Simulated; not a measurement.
# An elementary step

Start structure (CH6OSn, singlet), relaxed at PBE0-D4/def2-TZVP:

Sn1  (-1.130, 0.913, 0.171)
H2  (-1.866, 0.408, -1.287)
O3  (0.063, -0.536, 0.760)
C4  (1.105, -0.945, -0.085)
H5  (0.741, -1.337, -1.046)
H6  (-2.226, 1.083, 1.457)
H7  (-0.163, 2.300, -0.082)
H8  (1.657, -1.749, 0.412)
H9  (1.819, -0.137, -0.300)
(Å)

The step: CH₆OSn ([CH3][O][SnH3]) → CH₄OSn ([CH2][O][SnH2]) + H₂; bonds formed: H2–H5; bonds broken: Sn1–H2, C4–H5; bonds weakened to dative contacts: Sn1–O3. Basis: def2-TZVPP and def2-QZVPP; cores frozen in the correlated methods. Filled d shells of the heavier atoms are correlated. Core potentials replace the inner electrons of the atoms past krypton. The def2 sets are not built for correlating such inner shells, so the correlated values are less sure here. Extrapolation: Hartree–Fock as exp(−7.88 √X), correlation as X^−2.97. Energies below are by CCSD(T) at an estimated basis limit (MP2 extrapolated from triple and quadruple zeta, plus CCSD(T) − MP2 in triple zeta).

(1) What are the electronic barrier and the energy of the step, from the start structure to the end structure? (To be estimated.)

T1 diagnostic: at most 0.023. The restricted Hartree–Fock reference is unstable towards an unrestricted one at one or more of these structures.

Results:

(1) By the calculation: Barrier 2.336 eV; step energy 1.598 eV (uphill); reverse barrier, their difference, 0.738 eV. Barrier and step energy count from the start structure, the reverse barrier from the end structure.

The saddle point: One imaginary mode of 579i cm⁻¹.
```csv
pair,start (Å),saddle (Å),end (Å)
H2–H5,3.15,0.86,0.75
Sn1–H2,1.71,2.22,3.50
Sn1–O3,1.97,2.11,2.40
C4–H5,1.10,1.65,3.27
```

Zero-point energy (harmonic, PBE0-D4): ZPE is 1.672 eV at the start and 1.493 eV at the saddle, so the barrier goes from 2.336 to 2.158 eV.

First-order rate constant out of the start structure at 498 K by transition-state theory, with harmonic vibrational free energies alone and no tunnelling: ΔA‡ = 2.219 eV, so k = (kB T/h) exp(−ΔA‡/kB T) ≈ 10^-9 s⁻¹ (an order of magnitude at best: rotation, the number of equivalent paths and anharmonicity are left out).

Labels in which every atom is bracketed show which atoms are joined, not bond orders.

For scale, one of the runs: CCSD(T)/def2-TZVPP, 196 basis functions, launched by `dft run in.yaml --threads 4 --pin off --events-out ev --progress --plain --max-ram 9574MiB`. Hardware: 4 CPU threads of an Arm Neoverse N1, shared host. Wall time 100 s; peak host memory 2.6 GiB.
